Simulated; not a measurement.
`N[SiH2]CS[SiH3]` + `O[SiH3]` → `[SiH3]OCS[SiH3]` + `N[SiH3]`  (substitution at a C–Si bond)

Gas-phase electronic energies from the program, PBE0-D4/def2-TZVP geometries. CCSD(T)/CBS adds triple-zeta CCSD(T) − MP2 to the extrapolated MP2 energy (def2 sets, frozen cores). This one scheme is used for every species. Functionals use def2-TZVPP. Each species was taken in one conformer, which may not be the lowest.

| level | ΔE (kJ/mol) |
| --- | --- |
| B2PLYP | 85.3 |
| HF/CBS(def2) | 76.7 |

What does CCSD(T)/CBS give? (Best estimate.)

The program gave: +92.3 kJ/mol. The listed levels differ from it by -7.0, -15.6 kJ/mol.

Largest T1 diagnostic among the species: 0.012.

In def2-TZVPP, CCSD(T) changes the Hartree–Fock value by +10.8 kJ/mol (the triples alone add +0.5 kJ/mol) and MP2 changes it by +18.8 kJ/mol. From PBE to PBE0 (25 % exact exchange), in def2-TZVPP and without D4, ΔE moves by +3.5 kJ/mol.

CCSD(T)/CBS has its own doubt, a few kJ/mol and more with outer-core shells, so smaller differences from it don't rank the levels.

Wall-clock times of runs on species here: PBE0-D4/def2-TZVP vibrational analysis (3 runs), 15 s to 2.4 min each. They ran on 2 to 4 threads of Arm Neoverse V2 (where recorded). Some shared hosts; development build.
